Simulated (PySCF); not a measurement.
## Substituent effects on chemical shifts

Parent skeleton `[CH:1]1=[CH:2][SiH2:3][CH:4]=[CH:5]1`; one hydrogen on atom 2 is replaced by X. Hydrogens on one atom are averaged.

[PySCF: NMR shieldings at PBE0/pcSseg-1/GIAO; coordinates at the GFN2-xTB level; rapidly exchanging positions averaged; gas phase; single conformer; non-relativistic]

Shifts are taken against calculated references (same method and geometry level): TMS for ¹³C (σ = 186.93 ppm), ²⁹Si (σ = 349.16 ppm), ¹H (σ = 31.72 ppm).

Parent (X = H): C1 156.7, C2 134.6, Si3 -46.1, C4 134.6, C5 156.7, H(C1) 7.35, H(Si3) 4.60, H(C4) 6.26, H(C5) 7.35 ppm. Effects are Δδ = δ(X) − δ(H), positive for deshielding.

Known members:
| X | C1 | C2 | Si3 | C4 | C5 | H(C1) | H(Si3) | H(C4) | H(C5) |
| --- | --- | --- | --- | --- | --- | --- | --- | --- | --- |
| Cl | -5.9 | +19.4 | -1.1 | -5.1 | -0.2 | -0.39 | -0.04 | -0.32 | -0.16 |
| 2-thienyl | -11.9 | +10.5 | -1.4 | -5.7 | +1.6 | +0.04 | +0.28 | -0.25 | -0.01 |
| OiPr | -32.2 | +45.7 | -20.0 | -22.3 | +2.8 | -1.10 | +0.04 | -1.00 | -0.11 |
| cPent | -12.8 | +25.3 | -3.2 | -3.7 | +0.8 | -0.61 | -0.06 | -0.21 | -0.11 |

Four more derivatives gave (Δδ, ppm):
```tsv
compound	C1	C2	Si3	C4	C5	H(C1)	H(Si3)	H(C4)	H(C5)
1	+9.6	+5.5	-0.9	+11.9	-1.4	+0.82	+0.06	+0.41	+0.10
2	-9.0	+20.1	-3.2	-2.5	+0.6	-0.50	+0.17	-0.16	-0.08
3	-6.0	+16.9	-2.3	+2.2	+0.6	+0.39	+0.29	+0.18	+0.12
4	+11.1	-16.5	+9.3	+7.3	-0.5	+0.33	+0.15	+0.28	+0.09
```

Task: Their substituents are 4-pyridyl, CN, COOCH3, isopropenyl. Which is which?

Result: 1: X = COOCH3 (COC(=O)C1=CC=C[SiH2]1); 2: X = isopropenyl (C=C(C)C1=CC=C[SiH2]1); 3: X = 4-pyridyl (C1=C[SiH2]C(c2ccncc2)=C1); 4: X = CN (N#CC1=CC=C[SiH2]1).

Timing: 9 timed runs behind this (PBE0/pcSseg-1 NMR shielding; inputs of 11 to 24 atoms) took 7 s to 3.6 min of wall time each (median 1.9 min), on one thread of Intel Xeon at 2.5 GHz (where recorded). Some hosts were shared, so the times are rough.
